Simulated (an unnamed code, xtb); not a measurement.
One start relaxed at several levels (xtb for GFN2-xTB, else the unnamed code in def2-TZVP; the unnamed code runs restricted): TiBr4 (intended: SMILES [Br][Ti]([Br])([Br])[Br]), positions of Ti1 and Br5 exchanged.

```xyz
5

Ti     1.7237    -1.4903     0.5385
Br     0.0054     0.3991    -2.3088
Br     0.3273     2.0150     1.1400
Br    -2.0557    -0.9252     0.6285
Br    -0.0008     0.0015     0.0017
```
Charge 0, spin multiplicity 1.

Bonds are judged by distance (1.2 times the sum of covalent radii, 1.32 for bridging hydrogen, 1.5 where pieces are held stiffly; atoms across a flat four-ring of two O, N, S or halogen bridges, and doubly bridged s-block atoms, are not joined).

```
level     first stationary point  lowering from it (kcal/mol)  final structure  point group  Br–Ti bonds (Å)  lowest mode (cm⁻¹)  rough cost (core-s, shared machine)
--------  ----------------------  ---------------------------  ---------------  -----------  ---------------  ------------------  -----------------------------------
GFN2-xTB                 minimum                          0.0       same bonds           Td            2.343                  66                                    -
PBE                      minimum                          0.0       same bonds           Td            2.338                  67                                  500
PBE0                     minimum                          0.0       same bonds           Td            2.316                  70                                 1000
```

The geometry moves far from the start (RMSD 1.9 Å at each level) as Ti returns to the centre, and the energy falls by 332 (GFN2-xTB), 303 (PBE) and 318 (PBE0) kcal/mol. The first stationary point reached is already the Td minimum, so there is no further lowering from it.
